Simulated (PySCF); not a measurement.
Isomers of C6H4BrNO2. Level of theory: PBE0-D3(BJ)/def2-SVP geometry optimisation, gas phase (PySCF). Energies are electronic, without zero-point or thermal terms, for one conformer each. No frequencies were run at this level. Point groups hold within 0.08 Å.

Problem. Order them by energy at this level, lowest first, and give relative energies in kcal/mol.
A. `O=[N+]([O-])C1=CC=CC(Br)=C1`
B. `O=[N+]([O-])C1=CC=CC=C1Br`
C. `O=[N+]([O-])C1=CC=C(Br)C=C1`

Solution. C (0.0), A (0.6), B (6.9).

Neighbours under 2.5 kcal/mol apart (O=[N+]([O-])c1ccc(Br)cc1 and O=[N+]([O-])c1cccc(Br)c1) can change places with a better method, another conformer or zero-point energy.

```
                  SMILES       E (Eh)  E rel (kcal/mol)  dipole (D)  point group       A, B, C (MHz)
O=[N+]([O-])c1ccc(Br)cc1  -3008.90997               0.0        3.13          C2v  3989, 378.4, 345.6
O=[N+]([O-])c1cccc(Br)c1  -3008.90895               0.6        3.78           Cs  2130, 484.5, 394.7
  O=[N+]([O-])c1ccccc1Br  -3008.89897               6.9        4.57           C1  1264, 912.0, 544.9
```

Problem. As an exercise, what shares would exp(−E/RT) give at 1000 K from these electronic energies alone (no entropy, no degeneracies)?

Solution. RT = 1.987 kcal/mol: O=[N+]([O-])c1ccc(Br)cc1 57.0 %, O=[N+]([O-])c1cccc(Br)c1 41.3 %, O=[N+]([O-])c1ccccc1Br 1.8 %.

Time and hardware: 3 timed runs behind this (PBE0-D3(BJ)/def2-SVP geometry optimisation; inputs of 14 atoms) took 3.9 to 5.2 min of wall time each, on one thread of Arm Neoverse V1. The hosts were shared with other jobs.
